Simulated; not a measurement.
Values are calculated unless marked as measured or tabulated.
Pa4+, configuration [Xe] 4f14 5d10 5f1 6s1 6p6 6d1 (not the ground configuration).

Level of theory: scalar-relativistic Kohn-Sham, LDA (Slater exchange, Perdew-Zunger correlation), spin-unpolarised, spherical densities, finite nucleus; Fermi nuclear charge, rms radius 5.6995 fm (a radial shooting solver on a logarithmic mesh with Libxc functionals).

Energy parts (eV):
part                       energy
total                  -739405.91
kinetic                 864357.90
electron-nucleus      -1863891.01
Hartree                 272304.63
exchange-correlation    -12177.43

Orbitals (lengths in bohr, moments of r in powers of bohr; r(90%) holds 90 % of the orbital's charge):
1s: occ. 2; eigenvalue (eV) -112847.8; <r> 0.01389; <r^2> 0.0002705; r(90%) 0.0257
2s: occ. 2; eigenvalue (eV) -21050.47; <r> 0.05831; <r^2> 0.004046; r(90%) 0.0910
2p: occ. 6; eigenvalue (eV) -17580.54; <r> 0.05414; <r^2> 0.003593; r(90%) 0.0885
3s: occ. 2; eigenvalue (eV) -5326.627; <r> 0.1504; <r^2> 0.02591; r(90%) 0.221
3p: occ. 6; eigenvalue (eV) -4360.116; <r> 0.1543; <r^2> 0.02765; r(90%) 0.231
3d: occ. 10; eigenvalue (eV) -3502.847; <r> 0.1403; <r^2> 0.02300; r(90%) 0.217
4s: occ. 2; eigenvalue (eV) -1378.161; <r> 0.3262; <r^2> 0.1200; r(90%) 0.467
4p: occ. 6; eigenvalue (eV) -1062.009; <r> 0.3509; <r^2> 0.1397; r(90%) 0.507
4d: occ. 10; eigenvalue (eV) -737.8491; <r> 0.3644; <r^2> 0.1528; r(90%) 0.539
4f: occ. 14; eigenvalue (eV) -392.2637; <r> 0.3622; <r^2> 0.1538; r(90%) 0.562
5s: occ. 2; eigenvalue (eV) -336.9144; <r> 0.6812; <r^2> 0.5185; r(90%) 0.962
5p: occ. 6; eigenvalue (eV) -239.3007; <r> 0.7662; <r^2> 0.6585; r(90%) 1.09
5d: occ. 10; eigenvalue (eV) -135.0622; <r> 0.9003; <r^2> 0.9194; r(90%) 1.31
6s: occ. 1; eigenvalue (eV) -84.6048; <r> 1.464; <r^2> 2.384; r(90%) 2.06
6p: occ. 6; eigenvalue (eV) -59.3012; <r> 1.743; <r^2> 3.387; r(90%) 2.47
5f: occ. 1; eigenvalue (eV) -41.4895; <r> 1.348; <r^2> 2.147; r(90%) 2.10
6d: occ. 1; eigenvalue (eV) -33.9362; <r> 2.331; <r^2> 6.086; r(90%) 3.35

The highest occupied level is 6d at -33.936 eV. The electron density at the nucleus is 6.269e+06 e/bohr^3 (large components only). Summed over all electrons, <r^2> = 50.36 bohr^2, which gives a Langevin (diamagnetic) susceptibility term of -39.9 x 10^-6 cm^3/mol. The density falls to 0.001 e/bohr^3 at r = 3.68 bohr.

Run time: the calculation behind this took 0.3 s of wall time on one thread (processor not recorded).
